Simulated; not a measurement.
The same ligand exchange along the group F, Cl, Br.

Isolated molecules relaxed with PBE0-D4/def2-TZVP; ΔE leaves out vibrations. CCSD(T)/CBS is the MP2 limit (def2-TZVPP, def2-QZVPP) plus CCSD(T) − MP2 in def2-TZVPP, frozen cores. This one scheme is used for every species. DFT in def2-TZVPP. For Br outer-core shells are correlated without core-valence functions, which leaves a few kJ/mol of doubt a bond. Scalar relativity is left out up to krypton. Each species was taken in one conformer, which may not be the lowest.

```
                                  reaction  r2SCAN-D4 (eV)  CCSD(T)/CBS(def2) (eV)
 `CO[SiH](O)F` + NH₃ → `CO[SiH](N)O` + H–F            1.01                    0.96
`CO[SiH](O)Cl` + NH₃ → `CO[SiH](N)O` + HCl            0.50                    0.47
`CO[SiH](O)Br` + NH₃ → `CO[SiH](N)O` + HBr            0.43                    0.43
```

Largest T1 diagnostic: 0.011, for `CO[SiH](O)F`.

Wall-clock times of runs on species here: PBE0-D4/def2-TZVP relaxation (8 runs), 0.65 to 47 s each. They ran on 2 to 4 threads of AMD EPYC 7R13 or Arm Neoverse V1 (where recorded), plus one NVIDIA H100 GPU for 2 of the runs. Some shared hosts and GPUs; development build.
